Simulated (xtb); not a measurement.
xtb input (GFN2-xTB):

```bash
xtb mol.xyz --gfn 2 --ohess tight --chrg 1 --uhf 0
```
mol.xyz:
```
11

C      1.65550396    -0.40349912    -0.48990872
C      0.73036545     0.19511224     0.28948759
C     -0.58359266     0.51665088    -0.11823332
O     -1.59944248    -0.18301488     0.59130285
H      1.48406630    -0.64338010    -1.46908917
H      2.63328955    -0.65894803    -0.03033183
H      1.00153047     0.36313617     1.33411718
H     -0.76673121     0.33104952    -1.23013617
H     -0.82206435     1.58154793    -0.00372080
H     -1.28759384    -1.13627977     0.55570535
H     -2.50861413     0.00334903     0.51806230
```

End of the output:

```
   ------------------------------------------------------------------------
    298.15    0.641184E-02    0.988922E-01    0.342227E-01    0.646696E-01
   ------------------------------------------------------------------------

         :::::::::::::::::::::::::::::::::::::::::::::::::::::
         ::                  THERMODYNAMIC                  ::
         :::::::::::::::::::::::::::::::::::::::::::::::::::::
         :: total free energy         -13.470776855559 Eh   ::
         ::.................................................::
         :: total energy              -13.535446406138 Eh   ::
         :: zero point energy           0.092480402735 Eh   ::
         :: G(RRHO) w/o ZPVE           -0.027810852156 Eh   ::
         :: G(RRHO) contrib.            0.064669550579 Eh   ::
         :::::::::::::::::::::::::::::::::::::::::::::::::::::

optimized geometry written to: xtbopt.xyz

           -------------------------------------------------
          | TOTAL ENERGY              -13.535446406138 Eh   |
          | TOTAL ENTHALPY            -13.436554160593 Eh   |
          | TOTAL FREE ENERGY         -13.470776855559 Eh   |
          | GRADIENT NORM               0.000287781076 Eh/α |
          | HOMO-LUMO GAP               5.178107546856 eV   |
           -------------------------------------------------

------------------------------------------------------------------------
------------------------------------------------------------------------
 total:
 SCF:
 ANC optimizer:
 analytical hessian:
```

It need not be the lowest isomer of its formula.
